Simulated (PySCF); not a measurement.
Members of one family of related compounds. Method: TDDFT CAM-B3LYP/def2-SVPD, vertical, gas phase, core orbitals frozen in the response in PySCF. Geometries: GFN2-xTB; one conformer of each isolated species. Triplets are in the Tamm–Dancoff approximation. 'Strongest' means the level of largest summed f among the lowest 8 singlets; it needn't be the same kind of state in each.

Problem. Rank by computed LUMO energy, lowest first.
A. `C1=CSC(C2CC2)=C1`
B. `NC(=O)C1CC1`
C. `FC(F)(F)C1CC1`
D. `NCC1CC1`
E. `C=NC1CC1`

Solution. A (0.74 eV), E (0.92 eV), B (1.23 eV), C (1.35 eV), D (1.52 eV).

```tsv
SMILES	LUMO (eV)	T1 (eV)	strongest (eV)	α (au)	first f ≥ 0.01 (nm)	S1 mainly
c1csc(C2CC2)c1	0.74	3.57	5.37	94.6	231	H→L (96%)
C=NC1CC1	0.92	4.25	6.92	56.3	179	H→L (96%)
NC(=O)C1CC1	1.23	5.45	8.28	57.2	172	H→L+1 (90%)
FC(F)(F)C1CC1	1.35	8.64	9.62	48.0	131	H→L (84%)
NCC1CC1	1.52	6.07	7.85	55.7	194	H→L (74%)
```

H and L stand for HOMO and LUMO.

- `c1csc(C2CC2)c1`: Löwdin shares by element: HOMO carbon 72% or more (atoms not listed hold the other 29%); LUMO carbon 52% or more, sulfur 21% (atoms not listed hold the other 27%).
- `C=NC1CC1`: Löwdin shares by element: HOMO nitrogen 56%, carbon 23% or more, hydrogen 5% or more (atoms not listed hold the other 15%); LUMO carbon 37% or more, nitrogen 34%, hydrogen 17% or more.
- `NC(=O)C1CC1`: S1 has the pattern of n→π* at C=O.
- `FC(F)(F)C1CC1`: Löwdin shares by element: HOMO carbon 78% or more (atoms not listed hold the other 22%); LUMO carbon 33% or more, hydrogen 23% or more (atoms not listed hold the other 44%).
- `NCC1CC1`: Löwdin shares by element: HOMO nitrogen 62%, carbon 13% or more, hydrogen 12% or more; LUMO carbon 29% or more, hydrogen 21% or more (atoms not listed hold the other 50%).

Time and hardware: 4 timed runs behind this (TDDFT CAM-B3LYP/def2-SVPD; inputs of 12 to 16 atoms) needed 21 to 66 s of wall time each, on one thread (processor not recorded).
